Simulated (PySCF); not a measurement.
Cl3H2InS, neutral, multiplicity 1. Atoms are numbered in the order given.

```xyz
7

In     0.2311    -0.1942     0.0000
Cl     2.3375     0.8470     0.0000
Cl    -0.6118    -1.1120     2.0120
Cl    -0.6118    -1.1120    -2.0120
S     -1.6069     1.9010     0.0000
H     -2.2761     1.2549     0.9869
H     -2.2761     1.2549    -0.9869
```

Coordinates come from a B3LYP-D3(BJ)/def2-SVP optimisation. The structure was generated by enumeration; whether it is a known compound was not checked. The def2 effective core potentials stand for the cores of In; spin–orbit coupling is left out.

Computed with TDDFT-PBE/def2-SVPD (PySCF).

Vertical excitations.  State labels are in the subgroup Cs.

| state | symmetry | energy (eV) | λ (nm) | f | main pairs |
|---|---|---|---|---|---|
| S1 | A" | 4.19 | 296 | 0.000 | HOMO→LUMO 100 % |
| S2 | A' | 4.34 | 286 | 0.001 | HOMO−2→LUMO 83 %, HOMO−4→LUMO 15 % |
| S3 | A" | 4.38 | 283 | 0.004 | HOMO−5→LUMO 68 %, HOMO−1→LUMO 32 % |
| S4 | A" | 4.42 | 281 | 0.028 | HOMO−1→LUMO 66 %, HOMO−5→LUMO 32 % |
| S5 | A' | 4.44 | 279 | 0.031 | HOMO−4→LUMO 83 %, HOMO−2→LUMO 13 % |
| S6 | A' | 4.48 | 277 | 0.063 | HOMO−3→LUMO 93 % |
| S7 | A' | 5.62 | 221 | 0.000 | HOMO→LUMO+1 96 % |
| S8 | A' | 5.73 | 216 | 0.024 | HOMO−6→LUMO 60 %, HOMO−5→LUMO+1 14 %, HOMO−1→LUMO+1 10 % |
| S9 | A' | 5.75 | 216 | 0.001 | HOMO−1→LUMO+1 89 % |
| S10 | A" | 5.76 | 215 | 0.001 | HOMO−2→LUMO+1 93 % |
| T1 | A" | 3.94 | 315 | 0 | HOMO→LUMO 100 % |
| T2 | A" | 4.05 | 306 | 0 | HOMO−1→LUMO 99 % |
| T3 | A' | 4.06 | 305 | 0 | HOMO−2→LUMO 96 % |
| T4 | A' | 4.09 | 303 | 0 | HOMO−3→LUMO 97 % |
Triplets are in the Tamm–Dancoff approximation, which puts them higher than full response would, so one can lie above its singlet here.
